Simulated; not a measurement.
`C[NH][Ti]([F])([F])[Cl]` + CH₃NH₂ → `C[NH][Ti]([F])([F])[NH]C` + HCl at 600 K and 1 bar (ligand exchange at a Ti–Cl bond).

Gas-phase electronic energies from the program, PBE0-D4/def2-TZVP geometries. CCSD(T)/CBS is the MP2 limit (def2-TZVPP, def2-QZVPP) plus CCSD(T) − MP2 in def2-TZVPP, frozen cores. This one scheme is used for every species. For Ti outer-core shells are correlated without core-valence functions, which leaves a few kJ/mol of doubt a bond. Scalar relativity is left out up to krypton. One conformer a species, not always the lowest.

```json
{"species": "`C[NH][Ti]([F])([F])[Cl]`", "CCSD(T)/CBS energy (Eh)": "-1603.68396", "H − E (kJ/mol)": "226.3", "S (J/(mol·K))": "493.5"}
{"species": "CH₃NH₂", "CCSD(T)/CBS energy (Eh)": "-95.75281", "H − E (kJ/mol)": "199.3", "S (J/(mol·K))": "283.8"}
{"species": "`C[NH][Ti]([F])([F])[NH]C`", "CCSD(T)/CBS energy (Eh)": "-1239.02531", "H − E (kJ/mol)": "383.0", "S (J/(mol·K))": "566.9"}
{"species": "HCl", "CCSD(T)/CBS energy (Eh)": "-460.38127", "H − E (kJ/mol)": "35.4", "S (J/(mol·K))": "207.2"}
```

H − E and S are ideal-gas, rigid-rotor, harmonic terms from PBE0-D4/def2-TZVP, for one conformer and one mirror image of each species. 1 Eh = 2625.50 kJ/mol, R = 8.31446 J/(mol·K).

By hand: ΔE, ΔH, ΔS and ΔG.

ΔE = (-1239.02531) + (-460.38127) − (-1603.68396) − (-95.75281) = 0.03019 Eh = 79.3 kJ/mol. Δ(H − E) = 383.0 + 35.4 − 226.3 − 199.3 = -7.2, so ΔH = 72.1 kJ/mol. ΔS = 566.9 + 207.2 − 493.5 − 283.8 = -3.2 J/(mol·K). ΔG = 72.1 − 600 × (-3.2)/1000 = 74.0 kJ/mol.

By hand: the equilibrium constant, and the temperature at which ΔG would vanish if ΔH and ΔS stayed fixed.

log₁₀ K = −ΔG/(RT ln 10) = -6.4. ΔH and −TΔS have one sign here, so there is no such temperature. One of them is within its doubt of zero, so this could turn.

The number of gas molecules stays the same, so ΔS is small and ΔH decides. A doubt of 5 kJ/mol in ΔE shifts log₁₀ K by 0.4 here. Other conformers and mirror images would add mixing entropy, several J/(mol·K) or more a flexible species. Modes under 60 cm⁻¹, often nearly free rotors, make the harmonic entropy too high. These are equilibria of isolated gas molecules and say nothing of rates. Largest T1 diagnostic: 0.023 (customary marks: 0.02 for closed shells, 0.045 for open ones).

Wall times of runs on species here (2 to 15 atoms): CCSD(T)/def2-QZVPP single point, 0.95 s on 2 threads; MP2/def2-QZVPP single point (3 runs), 4.7 to 8 s each on 2 threads, plus one NVIDIA H100 GPU for 2 of the runs; PBE0-D4/def2-TZVP relaxation (4 runs), 0.65 to 30 s each on 2 threads, plus one NVIDIA H100 GPU for 2 of the runs; PBE0-D4/def2-TZVP vibrational analysis (4 runs), 1.5 s to 2.1 min each on 2 threads, plus one NVIDIA H100 GPU for 2 of the runs. The processor was AMD EPYC 7R13 (where recorded). Some hosts and some GPUs were shared, and the program was a development build.
